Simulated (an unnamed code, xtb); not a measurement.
**Ranking isomers of C4H3N3S**

10 gas-phase structures of C4H3N3S, from a drawn sample of its isomers (lower ones may exist). Each was relaxed with GFN2-xTB:

A. `N#Cc1sncc1N`, a singlet
B. `C1=Nc2nsnc2C1`, a singlet
C. `c1nsc2cn[nH]c12`, a singlet
D. `N#Cc1nscc1N`, a singlet
E. `Cc1nsc(C#N)n1`, a singlet
F. `N#Cc1ncsc1N`, a singlet
G. `Cc1nc(C#N)ns1`, a singlet
H. `Cc1nsnc1C#N`, a singlet
I. `Cc1snnc1C#N`, a singlet
J. `Cc1nnsc1C#N`, a singlet

Task: Which do you expect lowest at r2SCAN-D4/def2-SVP, and how would the others follow?

Result: Calculated order at r2SCAN-D4/def2-SVP: F (0.0), E (4.4), A (4.7), G (4.7), D (7.7), C (8.6), H (9.3), B (12.8), J (23.0), I (24.4) kcal/mol. Less than 1 kcal/mol parts E and A; A and G; D and C; C and H, so the order within those pairs means little. CCSD(T)/def2-SVP + ΔMP2/def2-TZVPP after further relaxation puts E lowest instead.

Energies above the lowest of each column, in kcal/mol; the last columns are at B3LYP-D3(BJ)/def2-SVP geometries and were run for some of them only (a dash: not run or not comparable):

```tsv
structure	GFN2-xTB	HF/STO-3G	r2SCAN-D4/def2-SVP	B3LYP-D3(BJ)/def2-SVP	CCSD(T)/def2-SVP + ΔMP2/def2-TZVPP
F	15.8	8.0	0.0	0.0	2.3
E	8.7	2.2	4.4	3.4	0.0
A	17.6	16.1	4.7	4.5	3.6
G	9.7	0.0	4.7	3.7	0.1
D	19.9	18.1	7.7	7.5	4.5
C	0.5	11.2	8.6	12.4	–
H	11.6	5.1	9.3	–	–
B	0.0	11.5	12.8	–	–
J	25.6	15.6	23.0	–	–
I	27.4	13.8	24.4	–	–
```

CCSD(T)/def2-SVP + ΔMP2/def2-TZVPP puts E lowest of those it was run on, with G within 1 kcal/mol; GFN2-xTB picks B, r2SCAN-D4/def2-SVP picks F, B3LYP-D3(BJ)/def2-SVP picks F. CCSD(T)/def2-SVP + ΔMP2/def2-TZVPP orders those it was run on as E (0.0), G (0.1), F (2.3), A (3.6), D (4.5) kcal/mol. Less than 1 kcal/mol parts E and G; A and D, so the order within those pairs means little. Flexible structures stand in one conformer each, not always the lowest. Frequencies (GFN2-xTB) were run for A, D, E, F, G alone. The ΔMP2 step shifts differences by up to 4.6 kcal/mol, which makes them less sure. ΔMP2 is the change of the MP2 energy from the smaller to the larger basis.

Over these structures GFN2-xTB departs from r2SCAN-D4/def2-SVP by 6.3 kcal/mol on average once a common shift is removed. The r2SCAN-D4/def2-SVP energy: about 1.9 s on a shared host (unnamed code).

Hardware used for the timed runs behind this: 4 threads of Arm Neoverse V1. The machines were shared, and the unnamed code was a development build.
